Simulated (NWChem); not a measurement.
|  | SMILES | formula | geometry optimised at |
|---|---|---|---|
| A | [SiH3][CdH] | CdSiH4 | PBE0/def2-SVP |
| B | [F][AlH][I] | AlHIF | PBE0/def2-SVP |
| C | C1OC(=C(O1)F)F | C3H2F2O2 | PBE0/def2-SVP |
| D | C[SiH2]I | CH5ISi | PBE-D3(BJ)/def2-SVP |

Rank by dipole moment, lowest first, as NWChem gives it at M06-L/def2-SVP; def2 core potentials past Kr. Flexible species stand in one conformer each, which need not be the lowest.

A (0.39 D), B (1.14 D), C (1.56 D), D (1.88 D)
